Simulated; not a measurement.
Geometry optimisation, DFT PBE, scalar-relativistic, plane waves, PAW.

Input file:

```yaml
accuracy: low
crystal:
  lattice:
    - [7.573114, 0.0, 0.0]
    - [2.524371, 4.372339, 0.0]
    - [0.0, 0.0, 16.036426]
  atoms:
    - { symbol: H, position: [0.1111111, 0.1666667, 0.062358] }
    - { symbol: H, position: [0.4444444, 0.1666667, 0.062358] }
    - { symbol: H, position: [0.7777778, 0.1666667, 0.062358] }
    - { symbol: H, position: [0.1111111, 0.6666667, 0.062358] }
    - { symbol: H, position: [0.4444444, 0.6666667, 0.062358] }
    - { symbol: H, position: [0.7777778, 0.6666667, 0.062358] }
    - { symbol: C, position: [0.1111111, 0.1666667, 0.1309519] }
    - { symbol: C, position: [0.4444444, 0.1666667, 0.1309519] }
    - { symbol: C, position: [0.7777778, 0.1666667, 0.1309519] }
    - { symbol: C, position: [0.1111111, 0.6666667, 0.1309519] }
    - { symbol: C, position: [0.4444444, 0.6666667, 0.1309519] }
    - { symbol: C, position: [0.7777778, 0.6666667, 0.1309519] }
    - { symbol: C, position: [-0.1111111, 0.3333333, 0.163084] }
    - { symbol: C, position: [0.2222222, 0.3333333, 0.163084] }
    - { symbol: C, position: [0.5555556, 0.3333333, 0.163084] }
    - { symbol: C, position: [-0.1111111, 0.8333333, 0.163084] }
    - { symbol: C, position: [0.2222222, 0.8333333, 0.163084] }
    - { symbol: C, position: [0.5555556, 0.8333333, 0.163084] }
    - { symbol: C, position: [-0.1111111, 0.3333333, 0.2594805] }
    - { symbol: C, position: [0.2222222, 0.3333333, 0.2594805] }
    - { symbol: C, position: [0.5555556, 0.3333333, 0.2594805] }
    - { symbol: C, position: [-0.1111111, 0.8333333, 0.2594805] }
    - { symbol: C, position: [0.2222222, 0.8333333, 0.2594805] }
    - { symbol: C, position: [0.5555556, 0.8333333, 0.2594805] }
    - { symbol: C, position: [0.0, 0.0, 0.2916127] }
    - { symbol: C, position: [0.3333333, 0.0, 0.2916127] }
    - { symbol: C, position: [0.6666667, 0.0, 0.2916127] }
    - { symbol: C, position: [0.0, 0.5, 0.2916127] }
    - { symbol: C, position: [0.3333333, 0.5, 0.2916127] }
    - { symbol: C, position: [0.6666667, 0.5, 0.2916127] }
    - { symbol: F, position: [0.3333333, 0.0, 0.3764196] }
    - { symbol: F, position: [0.6666667, 0.0, 0.3764196] }
    - { symbol: F, position: [0.0, 0.5, 0.3764196] }
    - { symbol: F, position: [0.3333333, 0.5, 0.3764196] }
    - { symbol: F, position: [0.6666667, 0.5, 0.3764196] }
    - { symbol: H, position: [0.5578615, 0.8720456, 0.3570887] }
basis:
  ecutwfc: 420.0
kpoints:
  mp_grid: { grid: [2, 2, 1] }
hamiltonian:
  xc: pbe
  pseudopotentials: { kind: paw, paw: { folder: soft_1 } }
scf:
  occupations: { method: fermi_dirac, width: 0.05 }
  lower_state_search: "off"
relax:
  f_tol: 0.08
  max_steps: 25
  adjacent_minimum: "off"
  constraints:
    - { sites: [0, 1, 2, 3, 4, 5, 6, 7, 8, 9, 10, 11, 12, 13, 14, 15, 16, 17] }
```

Run as:

```bash
$ dft run input.yaml --threads 2 --pin off --max-ram 5120MiB --backend cpu --events-out ev --progress --plain --runs-dir out
```

**Question.** Where does it end, and by what steps?

**Answer.** The run ended unconverged. The force dipped under the threshold on the way, but the program's further checks kept it going. Limits of this set-up: coarse k mesh, thin slab, slab without dipole correction, low accuracy level. After 27 steps the energy has fallen by 3.625 eV; F32 moved furthest, 3.16 Å. Parted: C27–F32 (1.36 → 4.55 Å). Joined: F32–H36 (1.31 → 0.94 Å).

```csv
step,energy less start (eV),largest force component (eV/Å),accepted
0,0.0000,4.765,yes
1,-0.8728,2.970,yes
2,-1.7088,1.839,yes
3,-2.1248,0.671,yes
4,-2.3335,0.510,yes
5,-2.4657,0.506,yes
6,-2.6534,0.964,yes
7,-2.9182,1.351,yes
8,-3.0951,1.718,yes
9,-3.2899,1.110,yes
10,-3.4137,0.439,yes
11,-3.4881,0.326,yes
12,-3.5236,0.796,yes
13,-3.5575,0.501,yes
14,-3.5773,0.312,yes
15,-3.5883,0.608,yes
16,-3.5979,0.412,yes
17,-3.6068,0.043,yes
18,-3.6068,0.043,yes
19,-3.6126,0.085,yes
20,-3.6179,0.045,yes
21,-3.6179,0.046,yes
22,-3.6211,0.112,yes
23,-3.6229,0.191,yes
24,-3.6246,0.091,yes
25,-3.6245,0.311,no
26,-3.6246,0.092,yes
27,-3.6247,0.286,yes
```

```xyz
36
Lattice="7.5731 0.0000 0.0000 2.5244 4.3723 0.0000 0.0000 0.0000 16.0364" Properties=species:S:1:pos:R:3
H 1.262 0.729 1.000
H 3.787 0.729 1.000
H 6.311 0.729 1.000
H 2.524 2.915 1.000
H 5.049 2.915 1.000
H 7.573 2.915 1.000
C 1.262 0.729 2.100
C 3.787 0.729 2.100
C 6.311 0.729 2.100
C 2.524 2.915 2.100
C 5.049 2.915 2.100
C 7.573 2.915 2.100
C 0.000 1.457 2.615
C 2.524 1.457 2.615
C 5.049 1.457 2.615
C 1.262 3.644 2.615
C 3.787 3.644 2.615
C 6.311 3.644 2.615
C 0.004 1.431 4.182
C 2.524 1.450 4.182
C 5.048 1.427 4.178
C 1.263 3.653 4.275
C 3.779 3.633 4.179
C 6.322 3.626 4.190
C 0.008 -0.019 4.539
C 2.526 -0.011 4.674
C 5.043 -0.021 4.540
C 1.259 2.175 4.706
C 3.787 2.171 4.676
C 6.313 2.150 4.680
F 2.520 -0.020 6.064
F 3.667 -0.029 8.877
F 1.243 2.175 6.087
F 3.786 2.173 6.058
F 6.321 2.085 6.062
H 5.952 4.346 7.967
```

Run time: 2.6 min on 2 threads of Arm Neoverse V2, on a shared host, peak memory 0.95 GiB.
